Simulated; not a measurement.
Isolated molecules relaxed with PBE0-D4/def2-TZVP; ΔE leaves out vibrations. CCSD(T)/CBS is the MP2 limit (def2-TZVPP, def2-QZVPP) plus CCSD(T) − MP2 in def2-TZVPP, frozen cores. DFT in def2-TZVPP. One conformer a species, not always the lowest.

`[AlH2][O]C=S` → `C1[O][AlH][S]1`  (isomerisation)

```csv
level,ΔE (kJ/mol)
r2SCAN0-D4,-133.6
ωB97M-V,-124.8
PBE,-120.7
revPBE,-113.7
BLYP,-92.0
RPA@PBE/def2-TZVPP,-111.2
MP2/def2-TZVPP,-127.2
SCS-MP2/def2-TZVPP,-119.8
```

(1) What does CCSD(T)/CBS give? (Estimate.)

Largest T1 diagnostic among the species: 0.018.

## Answers

(1) Computed: -125.2 kJ/mol. The listed levels differ from it by -8.4, 0.4, 4.5, 11.5, 33.2, 14.0, -2.0, 5.4 kJ/mol.

From BLYP to BHLYP (50 % exact exchange), in def2-TZVPP and without D4, ΔE moves by −22.1 kJ/mol. At CCSD(T), def2-SVP lies +24.7 kJ/mol from the extrapolated value and def2-TZVPP +5.3 kJ/mol.

CCSD(T)/CBS has its own doubt, a few kJ/mol and more with outer-core shells, so smaller differences from it don't rank the levels.

Wall times of runs on species here (7 atoms): CCSD(T)/def2-SVP single point (2 runs), 0.8 to 1.3 s each; PBE0-D4/def2-TZVP vibrational analysis (2 runs), 33 to 78 s each. They ran on 2 threads of AMD EPYC 9R45 or Arm Neoverse V2. The hosts were shared with other jobs. The program was a development build.
